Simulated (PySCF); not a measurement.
vinylidene fluoride (C₂H₂F₂), SMILES C=C(F)F. Atoms are numbered in the order given.

```xyz
6

C      0.0000     0.0000     1.3819
C      0.0000     0.0000     0.0582
F      0.0000     1.0734    -0.6934
F      0.0000    -1.0734    -0.6934
H      0.0000    -0.9458     1.9200
H      0.0000     0.9458     1.9200
```

The structure is a stationary point at PBE0-D3(BJ)/def2-SVP.

The numbers are results of PBE0/def2-TZVPD run with PySCF, not measurements.

Mulliken values depend strongly on the basis, most of all with diffuse functions as here. ESP charges are fitted to the potential on shells at 1.4 to 2.0 van der Waals radii. Atomic charges (e):

```csv
atom,IAO,meta-Löwdin,Mulliken,ESP fit
C1,-0.45,-0.39,-0.56,?
C2,0.58,0.55,0.50,?
F3,-0.25,-0.23,-0.18,?
F4,-0.25,-0.23,-0.18,?
H5,0.18,0.15,0.21,?
H6,0.18,0.15,0.21,?
```

Complete the blanks. (The exact figures need the calculation; the answer reports its results.)


- C1, ESP fit: -0.78
- C2, ESP fit: 0.55
- F3, ESP fit: -0.16
- F4, ESP fit: -0.16
- H5, ESP fit: 0.28
- H6, ESP fit: 0.28
